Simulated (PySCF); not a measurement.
**Ionisation energy of Sg⁶⁰⁺ by level of theory**

Sg⁶⁰⁺ [Kr] 4d10 (1S) → Sg⁶¹⁺ [Kr] 4d9 (2D), as a difference of total energies. Computed with PySCF 2.14 in an uncontracted even-tempered set (18 s from 9.5 bohr⁻², ratio 2.5; 14 p from 12 bohr⁻², ratio 2.5; 8 d from 12 bohr⁻², ratio 2.5; 4 f from 59 bohr⁻², ratio 2.7; 3 g from 88 bohr⁻², ratio 2.7), with the spin-free X2C one-electron Hamiltonian (Gaussian nucleus). The calculations carry no spin-orbit coupling.

```json
{"method": "UHF", "ionisation energy (eV)": "4142.4"}
{"method": "MN15", "ionisation energy (eV)": "4137.9"}
{"method": "B97-3", "ionisation energy (eV)": "4142.9"}
```

Breit and QED terms and the two-electron picture change are absent.

The reference lies between the lowest fine-structure levels, while these numbers refer to the centres of the terms.

For comparison: 4095 ± 10 eV (theoretical estimate listed by NIST; NIST Atomic Spectra Database, ionization energies).
